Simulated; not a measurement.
Kinetic energies: the exact non-interacting value of the Kohn-Sham orbitals and orbital-free approximations, as 100 (|E| - |E exact|)/|E exact|, negative where the magnitude is too small. Species: Ag [Kr] 4d10 5s1; Lr3+ [Rn] 5f14; Mg2+ [Ne]. Method: non-relativistic Kohn-Sham, exchange-only LDA, spin-polarised, spherical densities, point nucleus; computed with a radial shooting solver on a logarithmic mesh with Libxc functionals. Every spin shell is full or empty, so the densities are truly spherical. Functionals are evaluated on that one density, not self-consistently.

[
 {"functional": "exact (hartree)", "Ag": "5190.58", "Lr3+": "33539.2", "Mg2+": "197.471"},
 {"functional": "Thomas-Fermi", "Ag": "-5.39", "Lr3+": "-4.24", "Mg2+": "-7.94"},
 {"functional": "von Weizsacker", "Ag": "-57.63", "Lr3+": "-67.51", "Mg2+": "-33.51"},
 {"functional": "TF + vW", "Ag": "+36.98", "Lr3+": "+28.24", "Mg2+": "+58.55"},
 {"functional": "TF + vW/5", "Ag": "+3.08", "Lr3+": "+2.25", "Mg2+": "+5.36"},
 {"functional": "LC94", "Ag": "+0.07", "Lr3+": "+0.04", "Mg2+": "+0.06"},
 {"functional": "APBEK", "Ag": "+0.12", "Lr3+": "+0.05", "Mg2+": "+0.19"},
 {"functional": "revAPBEK", "Ag": "+0.31", "Lr3+": "+0.17", "Mg2+": "+0.61"},
 {"functional": "Perdew 92", "Ag": "-0.67", "Lr3+": "-0.63", "Mg2+": "-0.54"},
 {"functional": "Thakkar", "Ag": "-0.55", "Lr3+": "-0.84", "Mg2+": "-0.05"},
 {"functional": "Pearson", "Ag": "-0.94", "Lr3+": "-0.76", "Mg2+": "-2.01"},
 {"functional": "PG1", "Ag": "+15.42", "Lr3+": "+11.25", "Mg2+": "+28.10"},
 {"functional": "DePristo-Kress", "Ag": "-0.09", "Lr3+": "-0.20", "Mg2+": "-0.04"},
 {"functional": "Ernzerhof", "Ag": "-0.40", "Lr3+": "-0.45", "Mg2+": "+0.29"}
]

Cost: 3 timed runs behind this took 0.15 to 0.55 s of wall time each, on one thread (processor not recorded).
